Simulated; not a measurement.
**Match the barriers**

Saddle point of CH$_{5}$AlF$_{2}$O, closed shell (AlHOF₂ ([OH][Al]([F])[F]) + CH₄ → CH₃AlF₂ ([CH3][Al]([F])[F]) + H₂O (still joined by a long Al–O bond); bonds formed: Al1–C6, O2–H5; bonds broken: H5–C6; bonds weakened to dative contacts: Al1–O2), PBE0-D4/def2-TZVP structure:

Al1  (-0.695, 0.185, -0.759)
O2  (1.066, 0.504, -1.110)
F3  (-1.210, -1.186, -1.522)
F4  (-1.674, 1.505, -0.796)
H5  (0.903, 0.116, 0.030)
C6  (0.018, -0.188, 1.161)
H7  (1.580, -0.066, -1.689)
H8  (-0.424, 0.628, 1.738)
H9  (-0.555, -1.107, 1.323)
H10  (0.991, -0.390, 1.625)
(Å)

Program: an electronic-structure code. Basis: def2-TZVPP, with def2-QZVPP for the basis limit. Cores are frozen in the correlated methods. B3LYP uses VWN-RPA correlation. Extrapolation: Hartree–Fock as exp(−7.88 √X), correlation as X^−2.97. Four methods, as single points on the PBE0-D4 structures, gave these electronic barriers from the start structure: 1.142, 1.402, 1.546, 1.924 eV.

(1) The methods were, in alphabetical order, B3LYP-D4, BHLYP-D4, HF, PBE-D4. Which gave which? (Judge from chemistry; the calculation decides.)

The T1 diagnostic stays at or below 0.012.

Results:

(1) The calculation gives: PBE-D4 1.142; B3LYP-D4 1.402; BHLYP-D4 1.546; HF 1.924 eV. For comparison, CCSD(T) at an estimated basis limit (MP2 extrapolated from triple and quadruple zeta, plus CCSD(T) − MP2 in triple zeta) gives 1.441 eV.

Labels in which every atom is bracketed show which atoms are joined, not bond orders.

For scale, one of the runs: CCSD(T)/def2-TZVPP, 236 basis functions, launched by `dft run in.yaml --threads 4 --pin off --events-out ev --progress --plain --max-ram 9574MiB`. The run took 3.9 min on 4 CPU threads of an AMD EPYC (shared host), with 4.6 GiB of host memory at its peak.
